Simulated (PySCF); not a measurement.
# Bonding in `C=CC[P@@](C)(P)=S`

Compound: C₄H₁₀P₂S.
SMILES with atom numbers: `[CH2:1]=[CH:2][CH2:3][P@@:4]([CH3:5])([PH2:6])=[S:7]` (hydrogens: H8, H9 on C1; H10 on C2; H11, H12 on C3; H13, H14, H15 on C5; H16, H17 on P6)

Geometry (GFN2-xTB, Å), atoms numbered from 1 in this order:
```
atom  x, y, z in Å
C1    -2.3533   -0.5580    0.6299
C2    -1.1397   -1.0805    0.6218
C3    -0.2442   -1.0919   -0.5641
P4     1.1053    0.1796   -0.3979
C5     0.1864    1.7703   -0.4530
P6     1.6915    0.0349    1.7212
S7     2.5041    0.0259   -1.7460
H8    -2.7894   -0.1244   -0.2556
H9    -2.9636   -0.5528    1.5160
H10   -0.7255   -1.5167    1.5242
H11    0.2577   -2.0565   -0.6865
H12   -0.7786   -0.8552   -1.4887
H13   -0.6117    1.7730    0.2870
H14    0.8884    2.5782   -0.2487
H15   -0.2195    1.9022   -1.4553
H16    2.3350   -1.1766    1.4734
H17    2.8502    0.7607    1.4605
```

Bond orders from the PBE0/pcSseg-1 density (PySCF). Geometry: GFN2-xTB, one conformer, isolated molecule.

Q: Where do the orders between heavy atoms depart from those drawn in the SMILES?

A: The largest departure is 0.370, at P4–S7 (drawn double, 1.630). Drawn single, order below 0.88: C3–P4 (0.838). Drawn double or triple, more than 0.30 short of the drawn order: P4–S7 (1.630).

Q: Give the Mayer order of every bond, beside its length.

A: 
```json
{"bond": "C1–C2", "drawn as": "double", "length (Å)": "1.321", "Mayer order": "1.961"}
{"bond": "C2–C3", "drawn as": "single", "length (Å)": "1.486", "Mayer order": "1.018"}
{"bond": "C3–P4", "drawn as": "single", "length (Å)": "1.862", "Mayer order": "0.838"}
{"bond": "P4–C5", "drawn as": "single", "length (Å)": "1.838", "Mayer order": "0.897"}
{"bond": "P4–P6", "drawn as": "single", "length (Å)": "2.203", "Mayer order": "0.905"}
{"bond": "P4–S7", "drawn as": "double", "length (Å)": "1.949", "Mayer order": "1.630"}
{"bond": "C1–H8", "drawn as": "single", "length (Å)": "1.078", "Mayer order": "0.956"}
{"bond": "C1–H9", "drawn as": "single", "length (Å)": "1.076", "Mayer order": "0.952"}
{"bond": "C2–H10", "drawn as": "single", "length (Å)": "1.084", "Mayer order": "0.943"}
{"bond": "C3–H11", "drawn as": "single", "length (Å)": "1.094", "Mayer order": "0.929"}
{"bond": "C3–H12", "drawn as": "single", "length (Å)": "1.094", "Mayer order": "0.938"}
{"bond": "C5–H13", "drawn as": "single", "length (Å)": "1.088", "Mayer order": "0.926"}
{"bond": "C5–H14", "drawn as": "single", "length (Å)": "1.090", "Mayer order": "0.952"}
{"bond": "C5–H15", "drawn as": "single", "length (Å)": "1.089", "Mayer order": "0.947"}
{"bond": "P6–H16", "drawn as": "single", "length (Å)": "1.394", "Mayer order": "0.932"}
{"bond": "P6–H17", "drawn as": "single", "length (Å)": "1.392", "Mayer order": "0.932"}
```

Bonds between the same two heavy elements. C–C: lowest C2–C3 (1.018, 1.486 Å), highest C1–C2 (1.961, 1.321 Å). C–P: lowest C3–P4 (0.838, 1.862 Å), highest P4–C5 (0.897, 1.838 Å).

Q: Sum the orders of all bonds at each heavy atom with more than one neighbour and set the sums beside the valence in the SMILES.

A: C1 3.869 (drawn 4), C2 3.922 (drawn 4), C3 3.723 (drawn 4), P4 4.270 (drawn 5), C5 3.722 (drawn 4), P6 2.769 (drawn 3). Orders between atoms that aren't bonded are not in these sums.

Mayer orders depend on the basis set.

The run behind these numbers computed NMR shieldings as well. On one thread of an Arm Neoverse V1, shared host with 32 logical CPUs at a one-minute load of 15, this took 32 s wall and 0.85 GiB of memory at its peak.
